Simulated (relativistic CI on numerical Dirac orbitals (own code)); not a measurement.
## Line list: Forbidden lines, Mc CXIII

Method of calculation: Dirac-Coulomb-Breit CI, separate exchange-only KLI orbitals for each configuration, model QED (radiative potential, 1s self-energy scaled to tabulated hydrogen-like ionisation energies up to Z = 110 and extrapolated), unscaled Slater integrals (own radial code, finite nucleus).

Configuration list (outside the closed core 1s2): 2s, 2p, 3s, 3p, 3d, 4s, 4p, 4d, 4f, 5s, 5p, 5d, 5f, 5g. Levels of other configurations are missing.

| λ vac (nm) | Lower | Upper | Type | A (s⁻¹) | log gf |
| --- | --- | --- | --- | --- | --- |
| 0.02387 | 2p ²P°1/2 [2] | 5f ²F°5/2 [20] | E2 | 6.09e+13 | -2.51 |
| 0.02586 | 2p ²P°1/2 [2] | 4f ²F°5/2 [13] | E2 | 8.09e+13 | -2.31 |
| 0.03129 | 2s ²S1/2 [1] | 3d ²D5/2 [8] | E2 | 2.91e+14 | -1.59 |
| 0.03195 | 2s ²S1/2 [1] | 3d ²D3/2 [7] | E2 | 2.87e+14 | -1.76 |
| 0.03229 | 2p ²P°3/2 [3] | 5f ²F°7/2 [23] | E2 | 7.42e+13 | -2.03 |
| 0.03597 | 2p ²P°3/2 [3] | 4f ²F°7/2 [15] | E2 | 1.09e+14 | -1.77 |
| 0.09209 | 3d ²D3/2 [7] | 5g ²G7/2 [22] | E2 | 2.13e+13 | -1.66 |
| 0.09775 | 3d ²D5/2 [8] | 5g ²G9/2 [24] | E2 | 2.25e+13 | -1.49 |

Terms are leading LS components. Brackets give the number of a level in order of energy, since labels repeat. The list gives strong lines, with weight on those to low levels. Levels whose partners in the same complex of configurations lie outside the list can be far off, and so can their lines. Rates are taken at the computed energies, electric ones in the length gauge.

At this charge energies of transitions that change n are usually good to better than 1 %, and those within a shell (Δn = 0) to a few per cent.

The calculation behind this took 0.62 s on one thread (processor not recorded).
